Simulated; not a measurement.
Results at the PBE0-D4/def2-TZVP geometry: LUMO energy (PBE0/def2-TZVPP) 0.12 eV; HOMO–LUMO gap (PBE/def2-TZVPP) 4.85 eV; HOMO–LUMO gap (B3LYP/def2-TZVPP) 6.52 eV.

Each molecule was computed in one conformer, which needn't be the lowest.

Which molecule gave them?
A. `FC[SiH2]O[SiH3]`
B. `[NH]1[AlH][GeH2]1`
C. `CC(=N)CI`
D. `CC(C)([SiH3])S`

D. The others give `[NH]1[AlH][GeH2]1`: -1.03, 3.87, 5.22; `FC[SiH2]O[SiH3]`: -0.12, 5.90, 7.85; `CC(=N)CI`: -1.41, 3.81, 5.50.

B3LYP here is the variant with VWN-RPA as its local correlation; programs differ in this.

Wall-clock times of runs on species here: PBE0-D4/def2-TZVP vibrational analysis (2 runs), 53 s to 3.2 min each. They ran on 2 to 4 threads of Intel Xeon Platinum 8581C (where recorded). Some shared hosts; development build.
